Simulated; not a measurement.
Species: Fm3+. Configuration: [Rn] 5f11. All-electron calculation, scalar-relativistic Kohn-Sham, B86b exchange with PBE correlation, spin-polarised, spherical densities, finite nucleus; open shells are filled with parallel spins first (spin-orbit coupling, left out, can overturn this in heavy ions); Fermi nuclear charge, rms radius 5.89 fm (estimated from 0.836 A^(1/3) + 0.57 fm). Program: a radial shooting solver on a logarithmic mesh with Libxc functionals.

Normalised radial functions P(r) = r R(r), r in bohr:

```
   r/bohr * 6s up (the largest magnitude, 1.02, reaches the edge; | marks zero)
0.0008979                             | *
 0.001394                             |  *
 0.002165                             |  *
 0.003334                             |   *
 0.005177                             |   *
 0.008039                             |  *
  0.01248                             *
  0.01923                          *  |
  0.02985                       *     |
  0.04635                          *  |
  0.07197                             |    *
   0.1109                             |      *
   0.1721                      *      |
   0.2673                      *      |
    0.415                             |             *
   0.6392                             |  *
   0.9925  *                          |
    1.541        *                    |
    2.393                        *    |
    3.686                             *
```

6s up: eigenvalue -89.992 eV, 5 radial nodes at r = 0.0131, 0.0551, 0.142, 0.311, 0.662 bohr, <r> = 1.24 bohr, 90 % of the charge inside 1.75 bohr.

The calculation behind this took 0.37 s on one thread (processor not recorded).
